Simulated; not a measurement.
## Two structures, one formula

Two relaxed structures of CH3FSi2, singlet (PBE0-D4/def2-TZVP; forces vanish, vibrations not checked).

A:

```json
{"atom": "C1", "x (Å)": "-0.0337", "y (Å)": "0.5586", "z (Å)": "0.2990"}
{"atom": "Si2", "x (Å)": "-1.2213", "y (Å)": "-0.6819", "z (Å)": "0.1166"}
{"atom": "Si3", "x (Å)": "0.9519", "y (Å)": "-0.9547", "z (Å)": "0.0933"}
{"atom": "F4", "x (Å)": "1.8000", "y (Å)": "-1.5466", "z (Å)": "1.3139"}
{"atom": "H5", "x (Å)": "0.1327", "y (Å)": "1.6148", "z (Å)": "0.4695"}
{"atom": "H6", "x (Å)": "-2.7102", "y (Å)": "-0.6942", "z (Å)": "0.1958"}
{"atom": "H7", "x (Å)": "1.7857", "y (Å)": "-1.2685", "z (Å)": "-1.0884"}
```

B:

C1  (-1.035, 1.508, -0.167)
Si2  (-0.521, 0.109, 0.681)
Si3  (1.086, -1.308, -0.084)
F4  (0.659, -2.826, -0.364)
H5  (-0.725, 1.747, -1.178)
H6  (-1.730, 2.210, 0.283)
H7  (2.266, -1.441, 0.829)
(Å)

Basis: def2-TZVPP; cores frozen in the correlated methods. B3LYP uses VWN-RPA correlation.

Q: Which structure is lower at CCSD(T), and by how much? (An estimate is asked for; the value comes from the calculation.)

A: By the calculation: A, by 72.5 kJ/mol (electronic energy, against the other). By their contacts, A is CH₃FSi₂ ([F][SiH]1[CH][SiH]1) and B is CH₃FSi₂ ([CH2][Si][SiH][F]).

All methods give the same order:

| method | E(B) − E(A) (kJ/mol) |
| --- | --- |
| PBE-D4 | 63.9 |
| r2SCAN-D4 | 83.2 |
| PBE0-D4 | 86.3 |
| B3LYP-D4 | 64.2 |
| wB97M-V | 91.9 |
| HF | 106.0 |
| MP2 | 101.0 |
| CCSD | 80.3 |
| CCSD(T) | 72.5 |

T1 diagnostic: at most 0.021. The restricted Hartree–Fock reference is unstable towards an unrestricted one at one or more of these structures. A large double-excitation amplitude points to some diradical character; no triplet was computed.

Labels in which every atom is bracketed show which atoms are joined, not bond orders.

For scale, one of the runs: CCSD(T)/def2-TZVPP, 188 basis functions, launched by `dft run in.yaml --threads 2 --pin off --events-out ev --progress --plain --max-ram 4352MiB`. The run took 30 s on 2 CPU threads of an Intel Xeon Platinum 8488C (shared host), with 1.9 GiB of host memory at its peak.
